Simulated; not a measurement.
`[SiH3][SbH2]` + `CB(O)F` → `CB(F)O[SiH3]` + `[SbH3]`  (cleavage of the Si–Sb bond)

Isolated molecules relaxed with PBE0-D4/def2-TZVP; ΔE leaves out vibrations. CBS: MP2 limit from def2 TZ/QZ plus the TZ coupled-cluster correction, frozen cores. DFT in def2-TZVPP. Elements past krypton have def2 core potentials. For Sb outer-core shells are correlated without core-valence functions, which leaves a few kJ/mol of doubt a bond. Each species was taken in one conformer, which may not be the lowest.

`[SiH3][SbH2]`:

Z-matrix (Å, degrees):
```
Si
Sb 1 2.574
H 1 1.485 2 112.8
H 1 1.487 2 108.7 3 -121.0
H 1 1.487 2 108.6 3 121.0
H 2 1.708 1 90.9 3 -46.0
H 2 1.709 1 91.0 3 45.5
```

`CB(O)F`:

Cartesian coordinates in Å:
```
C 0.279 -0.663 -0.724
B -0.298 0.266 0.386
O 0.416 1.289 0.911
F -1.541 0.062 0.850
H -0.359 -0.633 -1.612
H 1.294 -0.390 -1.012
H 0.279 -1.703 -0.385
H -0.070 1.774 1.586
```

`CB(F)O[SiH3]`:

```xyz
11

C     1.959    0.010   -0.674
B     0.641   -0.193    0.134
F     0.686   -0.849    1.304
O    -0.561    0.261   -0.284
Si   -2.074    0.169    0.390
H     2.417   -0.958   -0.900
H     2.692    0.555   -0.071
H     1.802    0.550   -1.607
H    -2.482   -1.249    0.543
H    -2.990    0.861   -0.545
H    -2.090    0.844    1.711
```

`[SbH3]`:

Cartesian coordinates in Å:
```
Sb -0.155 -0.135 0.691
H -0.113 -1.323 -0.535
H 1.319 0.536 0.149
H -1.051 0.922 -0.305
```

```tsv
level	ΔE (eV)
PBE-QIDH	-0.45
SCS-MP2/def2-TZVPP	-0.60
```

Problem. What does CCSD(T)/CBS give? (An estimate is asked.)

Solution. The calculation gave: -0.49 eV. The listed levels differ from it by 0.04, -0.11 eV.

Problem. What do rigid-rotor, harmonic-oscillator terms from PBE0-D4/def2-TZVP frequencies (298.15 K, 1 bar) make of the CCSD(T)/CBS value? (Best estimate.)

Solution. The program gave: ΔZPE = -0.10 eV, ΔH = -0.58 eV, ΔS = -4 J/(mol·K), ΔG = -0.56 eV. Modes under 50 cm⁻¹ make the entropy rough.

Largest T1 diagnostic among the species: 0.014.

Leaving LDA and LC-ωPBE aside and taking each functional with its dispersion term where it has one, the values, not all of them listed here, spread over 0.30 eV, from CAM-B3LYP-D4 to PBE-D4. LDA lies −0.04 eV from PBE without D4. From BLYP to BHLYP (50 % exact exchange), in def2-TZVPP and without D4, ΔE moves by −0.13 eV.

CCSD(T)/CBS has its own doubt, a few kJ/mol and more with outer-core shells, so smaller differences from it don't rank the levels.

Wall-clock times of runs on species here (4 to 11 atoms): PBE-D4/def2-TZVPP single point (4 runs), 0.4 to 3.4 s each; PBE0-D4/def2-TZVPP single point (4 runs), 0.35 to 3.5 s each; CAM-B3LYP-D4/def2-TZVPP single point (4 runs), 3.1 to 4.5 s each; B3LYP-D4/def2-TZVPP single point (4 runs), 0.5 to 4.6 s each; CCSD(T)/def2-TZVPP single point (4 runs), 5.5 s to 2.6 min each; PBE0-D4/def2-TZVP vibrational analysis (4 runs), 3.5 s to 2.2 min each. They ran on 2 to 4 threads of Arm Neoverse V1 (where recorded). Some hosts were shared, so the times are rough. The program was a development build.
